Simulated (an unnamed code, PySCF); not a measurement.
In(H)(OH)2(NH3) (H6InNO2), SMILES N.[OH][InH][OH] (of its parts, which are bonded in the computed structure), neutral, multiplicity 1. Atoms are numbered in the order given.

```xyz
10

In     0.0227    -0.3446     0.3597
H      0.7846    -1.7345     1.0358
O      0.5282     1.5647     0.8985
H     -0.2380     2.0811     1.1815
O     -1.8130    -0.2860    -0.5171
H     -2.3428    -1.0748    -0.3433
N      1.0564     0.3509    -1.6313
H      1.9121    -0.0324    -2.0325
H      1.2274     1.3034    -1.2881
H      0.3325     0.3903    -2.3515
```
Charge 0, spin multiplicity 1.

Geometry: B3LYP-D3(BJ)/def2-SVP. The structure was generated by enumeration; whether it is a known compound was not checked. The def2 effective core potentials stand for the cores of In; spin–orbit coupling is left out. Other conformers were not sampled.

Two levels are set side by side: PBE-D3(BJ)/def2-SVP (unnamed code) and B3LYP-D3(BJ)/def2-SVP (unnamed code). Each level has its own optimised geometry; the coordinates shown are those of the second. Frequencies come from the Hessian of PySCF at each geometry. Differences are taken from unrounded values.

| quantity | B3LYP-D3(BJ) |
|---|---|
| mean bond length (Å) | 1.462 |
| bond In1–O3 (Å) | 2.047 |
| bond In1–O5 (Å) | 2.035 |
| bond In1–N7 (Å) | 2.349 |
| bond In1–H2 (Å) | 1.723 |
| bond O3–H4 (Å) | 0.966 |
| bond O5–H6 (Å) | 0.966 |
| bond N7–H8 (Å) | 1.020 |
| bond N7–H9 (Å) | 1.027 |
| bond N7–H10 (Å) | 1.022 |
| highest harmonic wavenumber (cm⁻¹) | 3837 |
| mean harmonic wavenumber (cm⁻¹) | 1263 |
| zero-point energy (kcal/mol) | 43.33 |

Question: What does PBE-D3(BJ) give, and how far is it from B3LYP-D3(BJ)? (An estimate is asked for; the answer gives what the named calculation found.)

Answer: 
```tsv
quantity	PBE-D3(BJ)	PBE-D3(BJ) minus B3LYP-D3(BJ)
mean bond length (Å)	1.472	0.011
bond In1–O3 (Å)	2.071	0.024
bond In1–O5 (Å)	2.046	0.011
bond In1–N7 (Å)	2.358	0.009
bond In1–H2 (Å)	1.730	0.007
bond O3–H4 (Å)	0.975	0.009
bond O5–H6 (Å)	0.975	0.009
bond N7–H8 (Å)	1.027	0.007
bond N7–H9 (Å)	1.040	0.014
bond N7–H10 (Å)	1.028	0.006
highest harmonic wavenumber (cm⁻¹)	3726	-111
mean harmonic wavenumber (cm⁻¹)	1232	-31
zero-point energy (kcal/mol)	42.28	-1.05
```

Exact exchange shortens and stiffens bonds; PBE has none. Differences between two approximate levels are no errors against the true value.
